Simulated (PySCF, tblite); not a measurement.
Isomers of C7H17OP. All values are computed: GFN2-xTB (tblite) harmonic vibrations without scaling, gas phase. Errors from tens to a few hundred cm⁻¹ against measured bands are possible. Modes of hydrogen on phosphorus can be 10 to 20 % off. One conformer each.

Electronic energies: PBE0/pcSseg-1 single points on the GFN2-xTB geometries (PySCF, gas phase).

```tsv
SMILES	electronic energy, lowest = 0 (kcal/mol)
CCC[P@@H](=O)[C@H](C)CC	14.0
CCC(C)(C)P(C)(C)=O	2.8
CC(C)P(C)(=O)C(C)C	2.9
CCC[P@@H](=O)CC(C)C	12.1
CC(C)(C)CP(C)(C)=O	0.0
COCP(C)CC(C)C	36.7
COCCP(C)C(C)C	38.8
```

Task: How do GFN2-xTB zero-point energies change the relative energies?

Result: 
```csv
SMILES,ZPE (kcal/mol),of it from modes above 1550 cm⁻¹,electronic (kcal/mol),"with ZPE, lowest = 0 (kcal/mol)",lowest mode (cm⁻¹),rings
CC(C)(C)CP(C)(C)=O,142.2,73.4,0.0,0.0,60,0
CCC(C)(C)P(C)(C)=O,142.4,73.3,2.8,3.0,61,0
CC(C)P(C)(=O)C(C)C,142.5,73.1,2.9,3.2,43,0
CCC[P@@H](=O)CC(C)C,142.9,71.7,12.1,12.7,51,0
CCC[P@@H](=O)[C@H](C)CC,143.1,71.7,14.0,14.9,57,0
COCP(C)CC(C)C,142.0,72.2,36.7,36.5,20,0
COCCP(C)C(C)C,142.2,72.2,38.8,38.7,45,0
```

The zero-point energies span 1.1 kcal/mol, from `COCP(C)CC(C)C` to `CCC[P@@H](=O)[C@H](C)CC`. The order is unchanged.

Task: And how do the electronic energies of GFN2-xTB itself compare?

Result: `CC(C)(C)CP(C)(C)=O` 0.0; `CCC(C)(C)P(C)(C)=O` 1.5; `CC(C)P(C)(=O)C(C)C` 1.5; `CCC[P@@H](=O)CC(C)C` 0.8; `CCC[P@@H](=O)[C@H](C)CC` 2.1; `COCP(C)CC(C)C` 48.1; `COCCP(C)C(C)C` 50.6 kcal/mol, lowest = 0. Against the energies above, taken from the same isomer `CC(C)(C)CP(C)(C)=O`, the largest difference is 11.9 kcal/mol.

Task: What do entropy and thermal enthalpy add at 298.15 K and 1 bar (rigid rotor, harmonic oscillator, one conformer each)?

Result: 
```json
{"SMILES": "CC(C)(C)CP(C)(C)=O", "point group": "C1", "symmetry number": "1", "S (cal/(mol K))": "108.2", "H − H(0) (kcal/mol)": "8.69", "ZPE + H − H(0) − TS (kcal/mol)": "118.6"}
{"SMILES": "CCC(C)(C)P(C)(C)=O", "point group": "C1", "symmetry number": "1", "S (cal/(mol K))": "108.1", "H − H(0) (kcal/mol)": "8.75", "ZPE + H − H(0) − TS (kcal/mol)": "118.9"}
{"SMILES": "CC(C)P(C)(=O)C(C)C", "point group": "C1", "symmetry number": "1", "S (cal/(mol K))": "111.6", "H − H(0) (kcal/mol)": "8.94", "ZPE + H − H(0) − TS (kcal/mol)": "118.2"}
{"SMILES": "CCC[P@@H](=O)CC(C)C", "point group": "C1", "symmetry number": "1", "S (cal/(mol K))": "109.2", "H − H(0) (kcal/mol)": "8.36", "ZPE + H − H(0) − TS (kcal/mol)": "118.7"}
{"SMILES": "CCC[P@@H](=O)[C@H](C)CC", "point group": "C1", "symmetry number": "1", "S (cal/(mol K))": "109.0", "H − H(0) (kcal/mol)": "8.39", "ZPE + H − H(0) − TS (kcal/mol)": "119.0"}
{"SMILES": "COCCP(C)C(C)C", "point group": "C1", "symmetry number": "1", "S (cal/(mol K))": "112.5", "H − H(0) (kcal/mol)": "8.85", "ZPE + H − H(0) − TS (kcal/mol)": "117.5"}
```

Not tabulated: `COCP(C)CC(C)C` (lowest mode only 20 cm⁻¹).

Wall-clock times with 26 atoms in the input, where recorded: PBE0/pcSseg-1 NMR shielding in PySCF (7 runs), 50 s to 2.7 min each. They ran on one thread of various Arm Neoverse and Intel Xeon processors (where recorded). Some hosts were shared with other jobs, which can slow a run.
